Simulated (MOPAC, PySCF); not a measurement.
C3H9ClO3Sn, SMILES `[Cl][Sn]([O]C)([O]C)[O]C`, neutral singlet in the gas phase. 

Cartesian coordinates (Å):
SMILES: [O](C)[Sn]([Cl])([O]C)[O]C
```xyz
17

C     -2.4251    -1.6240     0.3592
O     -1.1215    -1.3752     0.8286
Sn    -0.0014    -0.0004    -0.0043
Cl    -0.0073    -0.3138    -2.3295
O     -0.7143     1.7786     0.4025
C     -0.2193     2.9199    -0.2565
O      1.8374    -0.1480     0.6556
C      2.6461    -1.2424     0.2952
H     -3.1187    -0.7946     0.5872
H     -2.4583    -1.8133    -0.7294
H     -2.7977    -2.5267     0.8688
H     -0.2432     2.8215    -1.3573
H     -0.8626     3.7707     0.0189
H      0.8148     3.1641     0.0464
H      2.6947    -1.3958    -0.7985
H      3.6678    -1.0352     0.6512
H      2.3086    -2.1853     0.7620
```
Charge 0, multiplicity 1.

All levels are single points at this geometry (PBE0-D3(BJ)/def2-SVP); Pople sets use spherical d functions. Orbital energies aren't observables, and empty levels follow the basis.

B3LYP/6-311+G** (LANL2DZ on Sn) in PySCF gives dipole (D) = 0.72.

Task: Estimate the dipole (D) from each of these levels: TPSSh-D3(BJ)/def2-TZVP in PySCF; BP86/6-31G* (LANL2DZ on Sn) in PySCF; M06-2X/6-31G* (LANL2DZ on Sn) in PySCF; SVWN5/6-31G* (LANL2DZ on Sn) in PySCF; AM1 in MOPAC; PM3 in MOPAC; PM6 in MOPAC; PM7 in MOPAC.

Result: 
```tsv
level	dipole (D)
TPSSh-D3(BJ)/def2-TZVP in PySCF	0.32
BP86/6-31G* (LANL2DZ on Sn) in PySCF	0.08
M06-2X/6-31G* (LANL2DZ on Sn) in PySCF	0.30
SVWN5/6-31G* (LANL2DZ on Sn) in PySCF	0.17
AM1 in MOPAC	0.20
PM3 in MOPAC	1.06
PM6 in MOPAC	0.67
PM7 in MOPAC	1.13
```
